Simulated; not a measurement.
Neutral actinium inside a hard spherical wall (all orbitals vanish at R), configuration held at [Rn] 6d1 7s2 and not refilled when levels cross. All-electron calculation, scalar-relativistic Kohn-Sham, LDA (Slater exchange, Perdew-Wang correlation), spin-polarised, spherical densities, finite nucleus; open shells are filled with parallel spins first (spin-orbit coupling, left out, can overturn this in heavy ions); Fermi nuclear charge, rms radius 5.6697 fm. Program: a radial shooting solver on a logarithmic mesh with Libxc functionals. Eigenvalues in eV for spin up, with the zero of energy where the potential of the charges vanishes at infinity; a dash marks a level that is unbound or too diffuse for the functional's potential to be trusted. A positive occupied level is held by the wall or, in an anion where self-interaction has pushed it up, behind a barrier. The pressure on the wall is -dE/dV.

R (bohr)	E (hartree)	kinetic (hartree)	e(6s)	e(6p)	e(7s)	e(6d)	e(7p, empty)	e(7d, empty)	pressure (GPa)
free	-25678.4627	29766.411	-40.818	-20.363	-4.221	-2.536	-1.322	-	0
15	-25678.4627	29766.412	-40.815	-20.360	-4.218	-2.533	-1.306	1.075	0.000262
10	-25678.4591	29766.444	-40.606	-20.159	-4.059	-2.357	-0.893	3.125	0.0834
6	-25678.2928	29767.293	-37.840	-17.584	-0.788	0.320	4.868	15.441	10.9
5	-25677.9902	29768.608	-35.395	-15.355	3.649	3.243	11.835	26.893	47.6
4	-25676.9447	29772.996	-30.146	-10.291	16.268	10.636	29.743	52.485	283
3.5	-25675.4908	29778.805	-25.010	-4.779	31.205	18.908	49.259	78.052	803
3	-25672.1850	29791.167	-16.025	5.869	60.450	34.831	85.333	122.76	2580

Time and hardware: 8 timed runs behind this took 0.36 to 0.4 s of wall time each (median 0.37 s), on one thread (processor not recorded).
